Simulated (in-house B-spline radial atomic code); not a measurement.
A radial electron density 4πr²n(r) was computed for an atom or ion in its tabulated ground configuration with a B-spline radial code for spherical atoms; method: Dirac-Hartree-Fock, average of configuration. Columns: r (bohr), 4πr²n(r) (electrons per bohr), bar.

```
  0.0002     4.17 #
0.000254    5.945 #
0.000322    8.346 ##
0.000409    11.62 ###
0.000518    15.94 ####
0.000658    21.75 #####
0.000834    29.28 #######
 0.00106    39.08 #########
 0.00134    51.14 ###########
  0.0017     66.1 ###############
 0.00216    83.84 ###################
 0.00274    103.5 #######################
 0.00348      124 ############################
 0.00442    142.9 ################################
  0.0056    156.9 ###################################
 0.00711    163.4 ####################################
 0.00902    160.7 ####################################
  0.0114    151.4 ##################################
  0.0145    142.3 ################################
  0.0184    143.9 ################################
  0.0234    161.4 ####################################
  0.0297    186.2 #########################################
  0.0376    197.6 ############################################
  0.0477    183.5 #########################################
  0.0606    162.6 ####################################
  0.0769    169.1 ######################################
  0.0975    193.4 ###########################################
   0.124    182.6 #########################################
   0.157    139.2 ###############################
   0.199    129.7 #############################
   0.253    146.9 #################################
   0.321    118.9 ##########################
   0.407    68.36 ###############
   0.516    51.73 ############
   0.655    49.39 ###########
   0.831    36.95 ########
    1.05    24.11 #####
    1.34       15 ###
     1.7    8.121 ##
    2.15    3.559 #
    2.73    1.459 
    3.47   0.7918 
     4.4   0.4982 
    5.58    0.249 
    7.08  0.08219 
    8.98  0.01601 
    11.4 0.001593 
    14.5 6.636e-05
```

(1) Which atom or ion is it?
A. Fm+
B. Cf
C. Md
D. Fm

## Answers

(1) D. The area under the curve, ∫4πr²n dr = ∫r·4πr²n d(ln r) on this logarithmic grid, is 100 electrons, which only this option has. The configuration is [Rn] 5f12 7s2.

Cost: a run of the calculation behind this took 2.6 s on one thread (processor not recorded).
